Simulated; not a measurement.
One change: `FC(F)C(F)(C(F)F)C(F)F` becomes `OC(F)(C(F)F)C(F)F`.

PBE0-D4/def2-TZVP geometries, multiplicity 1. Each molecule was computed in one conformer, which needn't be the lowest.

```json
{"property": "HOMO energy (PBE/def2-TZVPP) / eV", "`FC(F)C(F)(C(F)F)C(F)F`": "-8.21"}
{"property": "zero-point energy (PBE0-D4/def2-TZVP) / kJ/mol", "`FC(F)C(F)(C(F)F)C(F)F`": "209.6"}
{"property": "HOMO energy (B3LYP/def2-TZVPP) / eV", "`FC(F)C(F)(C(F)F)C(F)F`": "-9.82"}
{"property": "HOMO–LUMO gap (PBE0/def2-TZVPP) / eV", "`FC(F)C(F)(C(F)F)C(F)F`": "10.53"}
{"property": "LUMO energy (PBE0/def2-TZVPP) / eV", "`FC(F)C(F)(C(F)F)C(F)F`": "0.52"}
{"property": "HOMO–LUMO gap (PBE/def2-TZVPP) / eV", "`FC(F)C(F)(C(F)F)C(F)F`": "7.59"}
```

Give the same properties after the change, and the shifts. (Best estimate.)

The program gave:
```json
{"property": "HOMO energy (PBE/def2-TZVPP) / eV", "`OC(F)(C(F)F)C(F)F`": "-7.84", "shift": "0.37"}
{"property": "zero-point energy (PBE0-D4/def2-TZVP) / kJ/mol", "`OC(F)(C(F)F)C(F)F`": "187.0", "shift": "-22.6"}
{"property": "HOMO energy (B3LYP/def2-TZVPP) / eV", "`OC(F)(C(F)F)C(F)F`": "-9.41", "shift": "0.41"}
{"property": "HOMO–LUMO gap (PBE0/def2-TZVPP) / eV", "`OC(F)(C(F)F)C(F)F`": "10.47", "shift": "-0.06"}
{"property": "LUMO energy (PBE0/def2-TZVPP) / eV", "`OC(F)(C(F)F)C(F)F`": "0.88", "shift": "0.36"}
{"property": "HOMO–LUMO gap (PBE/def2-TZVPP) / eV", "`OC(F)(C(F)F)C(F)F`": "7.72", "shift": "0.13"}
```

With PBE0 the HOMO rises by 0.42 eV and the LUMO rises by 0.36 eV, so the gap narrows by about 0.06 eV. PBE moves the HOMO by 0.37 eV and ωB97M-V by 0.42 eV. The zero-point energy changes by -22.6 kJ/mol with -6 modes.

B3LYP here is the variant with VWN-RPA as its local correlation; programs differ in this.

Positive LUMOs are unbound, so they and the gaps depend on the basis.

Wall-clock times of runs on species here (12 to 14 atoms): B97M-V/def2-TZVPP single point (2 runs), 4 to 15 s each; PBE0-D4/def2-TZVPP single point (2 runs), 2.8 to 18 s each; wB97M-V/def2-TZVPP single point (2 runs), 15 to 18 s each; PBE0-D4/def2-TZVP relaxation (2 runs), 24 to 28 s each; PBE0-D4/def2-TZVP vibrational analysis (2 runs), 85 s to 2.4 min each. They ran on one NVIDIA H100 GPU, with 4 to 5 threads of AMD EPYC 7R13. The hosts and some GPUs were shared with other jobs. The program was a development build.
